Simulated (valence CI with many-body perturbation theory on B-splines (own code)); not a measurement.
Forbidden lines of Db31+

Computed by valence CI with perturbative core correlation (CI+MBPT): six valence electrons over a frozen Dirac-Fock core [Xe] 4f14, radial functions for each j: 7 s, 7 p, 8 d, 6 f, 4 g, 1 h, with the one-electron correlation potential Σ1, the two-electron term Σ2, the three-electron term Σ3, Breit, model QED; selected CI, second order for the rest, scaled by the run's own slope (own B-spline code, finite nucleus).

The last digits are not significant, and no measured levels were compared; by estimate large intervals hold to a few tenths of a per cent, small ones and those within an open d or f shell to about a per cent. Not all symmetries were solved, so the list stops early. Among the levels kept, up to 480 cm⁻¹ of a level comes from second order outside the variational space, and about a tenth of that is noise between levels of different J, which matters for small intervals. Only levels of the ground parity were solved; by the run's estimate the other parity begins above the list, which can be wrong where configurations are misplaced.

Lines 1 to 8 of 8 in falling wavelength, among levels below 211520 cm⁻¹, chosen from the decays that carry over 1 % of a level's rate. Wavelengths and rates use the calculated energies. Electric multipoles are in the length gauge, E1 and E2 with the static RPA response of the core. S is in atomic units (e²a₀⁴ for E2 and M2, e²a₀⁶ for E3), for M1 in squared Bohr magnetons. Weak lines are less certain than strong ones. Lines between different terms over intervals too small for the method are left out, as are lines whose strength nearly cancels. The highest levels of a list are the least certain.

Levels are named by their leading jj configuration (3d3/2^4 stands for four electrons in 3d with j = 3/2), which in mixed levels can hold well under half, so a name can repeat and another be missing.

| λ vac (nm) | Upper | Lower | Type | A (s⁻¹) | S (a.u.) |
| --- | --- | --- | --- | --- | --- |
| 608.3 | (5d3/2^4 5d5/2^2) J=2 | (5d3/2^4 5d5/2^2) J=4 | E2 | 3.56e-03 | 1.32e-01 |
| 238.2 | (5d3/2^4 5d5/2^2) J=0 | (5d3/2^4 5d5/2^2) J=2 | E2 | 1.47e+00 | 1.01e-01 |
| 72.09 | (5d3/2^3 5d5/2^3) J=1 | (5d3/2^4 5d5/2^2) J=0 | M1 | 2.20e+04 | 9.17e-01 |
| 58.83 | (5d3/2^3 5d5/2^3) J=3 | (5d3/2^4 5d5/2^2) J=2 | M1 | 4.42e+04 | 2.33e+00 |
| 55.34 | (5d3/2^3 5d5/2^3) J=1 | (5d3/2^4 5d5/2^2) J=2 | M1 | 1.68e+05 | 3.16e+00 |
| 53.64 | (5d3/2^3 5d5/2^3) J=3 | (5d3/2^4 5d5/2^2) J=4 | M1 | 1.21e+05 | 4.84e+00 |
| 52.68 | (5d3/2^3 5d5/2^3) J=4 | (5d3/2^4 5d5/2^2) J=4 | M1 | 1.49e+05 | 7.28e+00 |
| 47.75 | (5d3/2^3 5d5/2^3) J=5 | (5d3/2^4 5d5/2^2) J=4 | M1 | 3.37e+04 | 1.49e+00 |

Run time: the run behind this needed 38 min of wall time on one thread of Intel Xeon at 2.3 GHz. The host was shared, so the time is rough.
